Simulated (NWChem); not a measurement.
Species: C2H6BN; SMILES of its parts B.N#CC

```xyz
10

B     -0.0019    -2.1335    -0.0019
H     -0.8823    -2.4745    -0.7946
H      1.1207    -2.4865    -0.3692
H     -0.2496    -2.4888     1.1521
C     -0.0018     1.9988    -0.0016
C      0.0036     0.5487     0.0028
N      0.0030    -0.6175     0.0032
H     -0.9208     2.3785    -0.4922
H      0.8786     2.3874    -0.5525
H      0.0310     2.3887     1.0359
```
Atoms are numbered in this order, from 1.

Computed with NWChem. Medium grid unless said otherwise, to which SCAN and Minnesota functionals are sensitive. The geometry was optimised at PBE-D3(BJ)/def2-SVP.

Q: Order these by “dipole (D)”, lowest first: PBE/def2-SVP; B3LYP/def2-SVP; MN15-L/def2-SVP.

A: PBE/def2-SVP (6.80), B3LYP/def2-SVP (7.21), MN15-L/def2-SVP (7.44)
